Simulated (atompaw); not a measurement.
**curium (Cm): PAW (atompaw) pseudisation with LDA (PW92), scalar-relativistic reference atom.**

curium (Cm), PAW, made with atompaw 4.2.0.5 (LDA (PW92), scalar-relativistic). Core [Xe] 4f14 5d10 5f7, reference 6s2 6p6 6d1 7s1 7p1. Waves: 6s (bound): rc 1.95 bohr; 7s (bound): rc 2.30 bohr; 6p (bound): rc 2.30 bohr; 7p (bound): rc 3.00 bohr; 6d (bound): rc 3.00 bohr; 6d channel at 0.5 Ry: rc 3.00 bohr. Local part: ultrasoft scheme with l = 3 at 0 Ry, radius 2.65 bohr. Core correction: smooth core density matched at 2.70 bohr. Augmentation charge: besselshape compensation charge, radius 2.95 bohr; PAW radius 3.00 bohr; waves and projectors: custom polynom vanderbiltortho.

- Cutoffs needed: 18 Ry and 25 Ry (the cutoffs (Ry, on a coarse ladder) from which the occupation-weighted sum of valence levels, in a spherical-Bessel basis at the reference potential, stays within 10 and 1 mRy of its value at 400 Ry)
- Ghost test: no extra level below or beside the all-electron valence levels (s, p, d, f tested) (spherical-Bessel basis up to 400 Ry, 20 bohr box)
- Lowest eigenvalue of the overlap operator: 0.44 (p channel)
- Overlap eigenvalues printed by atompaw (projector basis): 0.0164, 0.313, 0.491, 9.75, 679, 1.68e+03
- Share of each valence orbital outside the PAW sphere: 6s 0 %, 7s 68 %, 6p 2 %, 7p 93 %, 6d 41 %

Timing: the atompaw run behind this took 15 s of wall time on one thread (processor not recorded).
